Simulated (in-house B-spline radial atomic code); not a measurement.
**The fermium ion Fm³¹⁺: [He] 2s2 (2p1/2)2 (2p3/2)3 3s2 3p6 3d10 4s2 4p6 4d10 4f14 5s2 5p6 5d2 (with a hole in an inner shell)**

Computed with an all-electron radial atomic-structure program (B-spline basis): Dirac-Hartree-Fock, average of the jj configuration, Fermi nucleus of rms radius 5.88517 fm.

Z_r = [3n² - l(l+1)]/(2<r>); Z_e = n√(-2ε); the last column is Slater's effective charge. Values are occupation-weighted means over j. An effective charge above Z reflects the relativistic contraction of the inner shells.

```csv
shell,electrons,ε (eV),<r> (bohr),Z_r,Z_e,Slater
1s,2,-144430,0.012,124.99,103.03,99.70
2s,2,-29022,0.04932,121.66,92.37,96.20
2p,5,-24623,0.04629,108.02,85.08,96.20
3s,2,-8334.5,0.1284,105.16,74.25,89.60
3p,6,-6975.1,0.1331,93.95,67.93,89.60
3d,10,-5699.4,0.1232,85.21,61.40,79.85
4s,2,-2924.7,0.2751,87.24,58.65,73.25
4p,6,-2463,0.2955,77.85,53.82,73.25
4d,10,-1975.3,0.306,68.62,48.20,61.85
4f,14,-1520.3,0.2925,61.53,42.28,50.45
5s,2,-1304.4,0.5346,70.14,48.96,43.35
5p,6,-1130.3,0.5807,62.86,45.57,43.35
5d,2,-945.76,0.6296,54.80,41.69,32.65
```

The least bound orbital is 5d5/2 at -937.1 eV, and it is also the most diffuse (<r> = 0.636 bohr). The part-filled 2p shell lies below the filled 5p shell in orbital energy.

For the 1s electron the small component carries 15.5 % of the norm, the zero-frequency Breit interaction raises the level by 676.1 eV, self-energy by 496.6 eV, and vacuum polarisation lowers it by 141.2 eV.

Cost: the calculation behind this took 0.84 s on one thread (processor not recorded).
